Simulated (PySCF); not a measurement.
## Name the molecule from its bond curve

A diatomic of charge 0 contains At. Its singlet curve at PBE0 in a double-zeta basis (scalar-relativistic core potentials, PySCF), in eV from the separated fragments:

(R (Å), E (eV)): (2.120, -0.810), (2.219, -1.564), (2.317, -1.965), (2.391, -2.102), (2.465, -2.137), (2.539, -2.098), (2.638, -1.964), (2.761, -1.714), (2.909, -1.355), (3.106, -0.854)

The fit gives ωe = 356 cm⁻¹ and the rotational constant Bₑ = 0.09299 cm⁻¹.

Task: Which atom is the partner?

Result: The minimum lies at 2.459 Å, so the reduced mass is 16.8576 u Å² cm⁻¹/(Bₑ·Re²) = 29.98 u. With At at 209.99 u the partner weighs about 35.0 u: Cl. The molecule is AtCl.

These are scalar-relativistic numbers at best; spin–orbit coupling would shift them, the dissociation energy most.
